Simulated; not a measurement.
Nudged elastic band run: BBrClH3

Input file:

```yaml
crystal:
  periodic: [false, false, false]
  atoms:
    - { symbol: B, position_ang: [0.016703, -0.285215, -0.117426] }
    - { symbol: H, position_ang: [-0.073519, -0.691074, 1.022116] }
    - { symbol: Cl, position_ang: [1.574928, -0.439516, -0.921347] }
    - { symbol: H, position_ang: [-0.936173, 0.059338, -0.78164] }
    - { symbol: Br, position_ang: [0.053477, 2.422722, 1.015446] }
    - { symbol: H, position_ang: [0.638984, 1.942945, 2.23705] }
basis:
  gaussian: { orbitals: def2-SVP }
hamiltonian:
  xc: pbe
neb:
  order_check: false
  images: 7
  f_tol: 0.03
  max_iterations: 60
  final_atoms:
    - { symbol: B, position_ang: [0.10361883, 0.66707995, -0.65598457] }
    - { symbol: H, position_ang: [0.33463907, -0.38617302, 2.55146497] }
    - { symbol: Cl, position_ang: [1.48493586, -0.29499267, -1.12163847] }
    - { symbol: H, position_ang: [-0.97779611, 0.14326806, -0.5326081] }
    - { symbol: Br, position_ang: [0.25773925, 2.54428947, -0.34078228] }
    - { symbol: H, position_ang: [0.0712631, 0.33572822, 2.55374745] }
  initial_path:
    images:
      - { positions_ang: [[0.016703, -0.285215, -0.117426], [-0.073519, -0.691074, 1.022116], [1.574928, -0.439516, -0.921347], [-0.936173, 0.059338, -0.78164], [0.053477, 2.422722, 1.015446], [0.638984, 1.942945, 2.23705]] }
      - { positions_ang: [[0.01568849, -0.21744968, -0.08522276], [-0.05653003, -0.51145034, 1.1542665], [1.58972973, -0.3330878, -0.91597194], [-0.95478586, 0.03287785, -0.73500543], [0.15746017, 2.36114042, 0.9355465], [0.5228375, 1.67716955, 2.10058612]] }
      - { positions_ang: [[0.01467398, -0.14968436, -0.05301951], [-0.03954106, -0.33182668, 1.286417], [1.60453145, -0.22665959, -0.91059688], [-0.97339871, 0.0064177, -0.68837087], [0.26144334, 2.29955885, 0.855647], [0.40669099, 1.4113941, 1.96412225]] }
      - { positions_ang: [[0.01365948, -0.08191905, -0.02081627], [-0.02255208, -0.15220302, 1.41856751], [1.61933318, -0.12023139, -0.90522181], [-0.99201157, -0.02004246, -0.6417363], [0.36542651, 2.23797727, 0.7757475], [0.29054449, 1.14561864, 1.82765837]] }
      - { positions_ang: [[0.01264497, -0.01415373, 0.01138697], [-0.00556311, 0.02742064, 1.55071801], [1.63413491, -0.01380318, -0.89984675], [-1.01062442, -0.04650261, -0.59510173], [0.46940967, 2.17639569, 0.695848], [0.17439798, 0.87984319, 1.6911945]] }
      - { positions_ang: [[0.03538844, 0.15615469, -0.15545591], [0.07948743, -0.07597778, 1.80090475], [1.59683514, -0.08410056, -0.95529468], [-1.00241735, 0.00094006, -0.57947832], [0.41649207, 2.26836914, 0.43669043], [0.14861426, 0.74381445, 1.90683274]] }
      - { positions_ang: [[0.0581319, 0.32646311, -0.3222988], [0.16453798, -0.17937619, 2.05109149], [1.55953538, -0.15439793, -1.01074261], [-0.99421027, 0.04838272, -0.56385491], [0.36357446, 2.36034258, 0.17753286], [0.12283054, 0.60778571, 2.12247097]] }
      - { positions_ang: [[0.08087537, 0.49677153, -0.48914168], [0.24958852, -0.2827746, 2.30127823], [1.52223562, -0.2246953, -1.06619054], [-0.98600319, 0.09582539, -0.54823151], [0.31065686, 2.45231602, -0.08162471], [0.09704682, 0.47175696, 2.33810921]] }
      - { positions_ang: [[0.10361883, 0.66707995, -0.65598457], [0.33463907, -0.38617302, 2.55146497], [1.48493586, -0.29499267, -1.12163847], [-0.97779611, 0.14326806, -0.5326081], [0.25773925, 2.54428947, -0.34078228], [0.0712631, 0.33572822, 2.55374745]] }
```

Run as:

```bash
$ dft run input.yaml --threads 1 --pin off --max-ram 2048MiB --backend cpu --events-out ev --progress --plain --runs-dir out
```

Output, in part (warnings, iteration lines, the closing report on the highest movable image, with atoms numbered from 0):

```
NEB end point (image 0): max|allowed force component| = 1.486e-2 eV/Å (the criterion of neb.relax_end_points is 1.000e-2)
NEB end point (image 8): max|allowed force component| = 2.271e-2 eV/Å (the criterion of neb.relax_end_points is 1.000e-2)
NEB iter   1: max|band force component| = 3.789e0 eV/Å  barrier→ = 1.9573 eV  barrier← = 2.5845 eV  Δτ_max = 0.2000 Å  (219 SCF iters)
NEB iter   2: max|band force component| = 1.900e0 eV/Å  barrier→ = 0.9816 eV  barrier← = 1.6088 eV  Δτ_max = 0.2000 Å  (219 SCF iters)
NEB iter   3: max|band force component| = 1.188e0 eV/Å  barrier→ = 0.3148 eV  barrier← = 0.9421 eV  Δτ_max = 0.2000 Å  (202 SCF iters)
NEB iter   4: max|band force component| = 2.071e0 eV/Å  barrier→ = 0.4571 eV  barrier← = 1.0844 eV  Δτ_max = 0.0992 Å  (186 SCF iters)
NEB iter   5: max|band force component| = 1.068e0 eV/Å  barrier→ = 0.3061 eV  barrier← = 0.9333 eV  Δτ_max = 0.1007 Å  (185 SCF iters)
NEB iter   6: max|band force component| = 4.428e-1 eV/Å  barrier→ = 0.2618 eV  barrier← = 0.8890 eV  CI = image 3  Δτ_max = 0.1391 Å  (187 SCF iters)
NEB iter   7: max|band force component| = 4.539e-1 eV/Å  barrier→ = 0.2764 eV  barrier← = 0.9036 eV  CI = image 3  Δτ_max = 0.0691 Å  (185 SCF iters)
NEB iter   8: max|band force component| = 2.383e-1 eV/Å  barrier→ = 0.2784 eV  barrier← = 0.9057 eV  CI = image 3  Δτ_max = 0.0282 Å  (185 SCF iters)
NEB iter   9: max|band force component| = 1.986e-1 eV/Å  barrier→ = 0.2798 eV  barrier← = 0.9070 eV  CI = image 3  Δτ_max = 0.0532 Å  (184 SCF iters)
NEB iter  10: max|band force component| = 1.149e-1 eV/Å  barrier→ = 0.2815 eV  barrier← = 0.9087 eV  CI = image 3  Δτ_max = 0.0426 Å  (186 SCF iters)
NEB iter  11: max|band force component| = 5.808e-2 eV/Å  barrier→ = 0.2816 eV  barrier← = 0.9089 eV  CI = image 3  Δτ_max = 0.0510 Å  (182 SCF iters)
NEB iter  12: max|band force component| = 6.941e-2 eV/Å  barrier→ = 0.2814 eV  barrier← = 0.9087 eV  CI = image 3  Δτ_max = 0.0256 Å  (189 SCF iters)
NEB iter  13: max|band force component| = 6.578e-2 eV/Å  barrier→ = 0.2814 eV  barrier← = 0.9086 eV  CI = image 3  Δτ_max = 0.0255 Å  (167 SCF iters)
NEB iter  14: max|band force component| = 2.100e-2 eV/Å  barrier→ = 0.2814 eV  barrier← = 0.9086 eV  CI = image 3  Δτ_max = 0.0000 Å  (322 SCF iters)
Total energy: -83264.28818927 eV, -3059.9061523941 hartree
Atom 0 at     0.117296     0.163350     0.094827 Å, force    -0.003399    -0.000457     0.007861 eV/Å
Atom 1 at     0.098087    -0.275848     1.298298 Å, force     0.000607     0.000533    -0.000316 eV/Å
Atom 2 at     1.585793    -0.303266    -0.768448 Å, force     0.000616    -0.000582    -0.002854 eV/Å
Atom 3 at    -0.976832     0.146848    -0.412073 Å, force     0.001836    -0.000475    -0.003597 eV/Å
Atom 4 at     0.238587     2.401645     0.821893 Å, force     0.000098     0.002284     0.000374 eV/Å
Atom 5 at     0.211469     0.876472     1.419702 Å, force     0.000242    -0.001302    -0.001468 eV/Å
Dipole moment:    -0.087496    -0.049716     0.240762 e Å
```

The forces met the threshold. A vibrational analysis at the climbing image gives one clearly imaginary mode, 419i cm⁻¹: a first-order saddle point. The orbitals stay closed-shell, which can raise the energy where a bond breaks towards radicals; this wasn't checked here.

Final band (atoms are numbered from 1 in the order of the input):

| image | path coordinate (Å) | energy (eV) | B1–H2 (Å) | Br5–H6 (Å) | B1–Br5 (Å) |
| --- | --- | --- | --- | --- | --- |
| 0 | 0.00 | 0.000 | 1.21 | 1.44 | 2.94 |
| 1 | 0.66 | 0.025 | 1.21 | 1.44 | 3.05 |
| 2 | 1.32 | 0.081 | 1.22 | 1.46 | 2.95 |
| 3 | 1.98 | 0.281 | 1.28 | 1.64 | 2.36 |
| 4 | 2.49 | -0.026 | 1.49 | 2.09 | 2.05 |
| 5 | 3.00 | -0.319 | 1.98 | 2.51 | 1.95 |
| 6 | 3.51 | -0.532 | 2.47 | 2.91 | 1.92 |
| 7 | 4.02 | -0.612 | 2.92 | 3.31 | 1.91 |
| 8 | 4.53 | -0.627 | 3.38 | 3.65 | 1.91 |

The run took 3.3 min on 1 thread of Intel(R) Xeon(R) Platinum 8259CL CPU @ 2.50GHz (Skylake/Cascade Lake), on a shared host, peak memory 0.15 GiB.
